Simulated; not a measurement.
The numbers below are computed, except where a source is named.
Species: Rn II. Configuration: [Xe] 4f14 5d10 6s1 6p6 (not the ground configuration). Code: a radial shooting solver on a logarithmic mesh with Libxc functionals. Model: Dirac Kohn-Sham, PBE, spin-unpolarised, spherical densities, finite nucleus; Fermi nuclear charge, rms radius 5.6915 fm.

X-ray form factor f0, the Fourier transform of the density (f0(0) = 85):

sin(theta)/lambda (1/angstrom)  f0 (electrons)
0.05                                    83.821
0.1                                     80.702
0.15                                    76.564
0.2                                     72.228
0.25                                    68.124
0.3                                     64.356
0.4                                     57.654
0.5                                     51.775
0.6                                     46.648
0.8                                     38.505
1                                       32.373
1.25                                    26.335
1.5                                     21.707
2                                       16.159

Timing: the run behind this took 0.2 s on one thread (processor not recorded).
